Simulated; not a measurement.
Results of a calculation; reference values are marked as such.
Problem. The curium ion Cm78+, configuration [Ar]. Level of theory: scalar-relativistic Kohn-Sham, PBE, spin-polarised, spherical densities, finite nucleus; Fermi nuclear charge, rms radius 5.8153 fm (a radial shooting solver on a logarithmic mesh with Libxc functionals). Some entries of the table are withheld. Estimate them.

orbital,occ.,eigenvalue (Ry),<1/r> (bohr^-1),<r^2> (bohr^2)
1s,2,-9973.692,132.6,0.0002317
2s,2,-2299.745,31.53,0.003388
2p,6,-1974.326,25.70,(1)
3s,2,-902.4272,12.29,0.01975
3p,6,-809.5706,10.66,(2)
3d,0,-747.7627,9.850,0.01657
4s,0,-472.1466,6.336,0.06994
4p,0,-435.2089,5.698,(3)
4f,0,-395.2559,5.164,(4)

Solution. 
(1) 2p <r^2> (bohr^2): 0.003080
(2) 3p <r^2> (bohr^2): 0.02079
(3) 4p <r^2> (bohr^2): 0.07536
(4) 4f <r^2> (bohr^2): 0.05355

Cost: the run behind this took 0.14 s of wall time on one thread (processor not recorded).
